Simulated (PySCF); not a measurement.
This PySCF input asks for the NMR shieldings of SMILES CB[SiH2]NC1CCC1, C₅H₁₄BNSi; the geometry comes from GFN2-xTB.

```python
import basis_set_exchange as bse
import numpy as np
from pyscf import gto, dft
from pyscf.prop import nmr

atoms = """
C     3.915399   -0.602966    0.606747
B     2.376140   -0.336529    0.762475
Si    1.480329    0.969264   -0.392609
N    -0.204257    1.104154   -0.011505
C    -1.093638   -0.010656    0.077703
C    -1.859529   -0.448391   -1.195252
C    -3.157351   -0.493437   -0.375539
C    -2.447627    0.233676    0.776507
H     4.474574    0.213675    0.154544
H     4.022251   -1.457671   -0.066901
H     4.415943   -0.890624    1.530419
H     1.808954   -0.976138    1.569402
H     1.699434    0.703859   -1.843142
H     1.916741    2.369442   -0.223020
H    -0.687718    1.921646   -0.355549
H    -0.546480   -0.843709    0.521638
H    -1.540656   -1.382014   -1.653951
H    -1.861738    0.335515   -1.950882
H    -4.012484    0.021631   -0.808791
H    -3.453749   -1.507206   -0.114239
H    -2.691647    1.293781    0.822044
H    -2.563303   -0.197918    1.768267
"""
names = dict.fromkeys(["C", "B", "Si", "N", "H"], "pcSseg-1")
basis = {el: gto.basis.parse(bse.get_basis(n, elements=[el], fmt="nwchem")) for el, n in names.items()}
mol = gto.M(atom=atoms, basis=basis, charge=0, verbose=0)
mf = dft.RKS(mol, xc="PBE0")
mf.grids.level = 2
mf.grids.alignment = dft.numint.BLKSIZE   # the property module wants whole blocks of grid points
mf.conv_tol = 1e-9
mf.kernel()

calc = nmr.RKS(mf)   # GIAO
C = mf.mo_coeff
Co = C[:, mf.mo_occ > 0]
resp = mf.gen_response(singlet=True, hermi=2)
def vind(x):   # induced exchange potential for any number of trial vectors
    d = np.einsum("pi,xij,qj->xpq", C, 2 * x.reshape(-1, C.shape[1], Co.shape[1]), Co, optimize=True)
    return np.einsum("xpq,pi,qj->xij", resp(d - d.transpose(0, 2, 1)), C, Co, optimize=True).ravel()
mo1, _ = nmr.rhf.solve_mo1(calc, with_cphf=vind)
sigma = calc.kernel(mo1)
for i, s in enumerate(sigma):   # ppm
    print("%2d %-2s %9.2f" % (i, mol.atom_pure_symbol(i), np.trace(s) / 3))
```

**Question.** What does it print?

**Answer.** 
```
 0 C     164.62
 1 B     -14.63
 2 Si    409.15
 3 N     214.74
 4 C     135.28
 5 C     149.81
 6 C     173.91
 7 C     150.22
 8 H      29.67
 9 H      31.08
10 H      29.64
11 H      21.28
12 H      26.47
13 H      26.76
14 H      31.71
15 H      28.06
16 H      29.28
17 H      30.10
18 H      30.04
19 H      30.09
20 H      30.00
21 H      29.03
```

These numbers come from an equivalent density-fitted implementation of the same equations, which agrees with the script to about 0.01 ppm for H and up to a few tenths of a ppm for heavy atoms, so last digits may differ.

Size and cost of the density-fitted run: 213 basis functions, 75 s wall time on 1 thread of an Arm Neoverse N1, shared host; peak memory 0.94 GiB.
